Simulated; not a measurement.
Sn4+, configuration [Kr] 4d9 4f1 (not the ground configuration). All-electron calculation, scalar-relativistic Kohn-Sham, BLYP, spin-polarised, spherical densities, finite nucleus; open shells are filled with parallel spins first (spin-orbit coupling, left out, can overturn this in heavy ions); Fermi nuclear charge, rms radius 4.6519 fm. Program: a radial shooting solver on a logarithmic mesh with Libxc functionals.

Unscreened Slater integrals over Kohn-Sham orbitals (cm^-1). They are taken over the spin-up orbitals. Empty in this configuration: 5s.

\begin{tabular}{lr}
integral & value \\ \hline
F0(4f,4f) & 78556 \\
F2(4f,4f) & 36698 \\
F4(4f,4f) & 22994 \\
F6(4f,4f) & 16551 \\
F0(4f,4d) & 103750 \\
F2(4f,4d) & 34876 \\
F4(4f,4d) & 19347 \\
G1(4f,4d) & 35310 \\
G3(4f,4d) & 20696 \\
G5(4f,4d) & 14249 \\
F0(4f,4p) & 106380 \\
F2(4f,4p) & 31190 \\
G2(4f,4p) & 20318 \\
G4(4f,4p) & 13430 \\
F0(4f,4s) & 107260 \\
G3(4f,4s) & 14421 \\
F0(4f,5s) & 87304 \\
G3(4f,5s) & 29334 \\
F0(4d,4d) & 189520 \\
F2(4d,4d) & 95888 \\
F4(4d,4d) & 63424 \\
F0(4d,4p) & 205040 \\
F2(4d,4p) & 103680 \\
G1(4d,4p) & 131690 \\
G3(4d,4p) & 81290 \\
F0(4d,4s) & 211050 \\
G2(4d,4s) & 99405 \\
F0(4d,5s) & 119790 \\
G2(4d,5s) & 17260 \\
F0(4p,4p) & 225120 \\
F2(4p,4p) & 118240 \\
F0(4p,4s) & 233150 \\
G1(4p,4s) & 158610 \\
F0(4p,5s) & 122950 \\
G1(4p,5s) & 9461.2 \\
F0(4s,4s) & 242240 \\
F0(4s,5s) & 124080 \\
G0(4s,5s) & 6455.7 \\
F0(5s,5s) & 99440 \\
\end{tabular}

Derived for the open shells (J is the average intra-shell exchange parameter used in DFT+U). 4d: Racah B = F2/49 - 5 F4/441 = 1238 cm^-1, C = 35 F4/441 = 5034 cm^-1, C/B = 4.07, F4/F2 = 0.661, J = (F2 + F4)/14 = 11380 cm^-1. 4f: F4/F2 = 0.627, F6/F2 = 0.451, J = (286 F2 + 195 F4 + 250 F6)/6435 = 2971 cm^-1.

Run time: the calculation behind this took 0.24 s of wall time on one thread (processor not recorded).
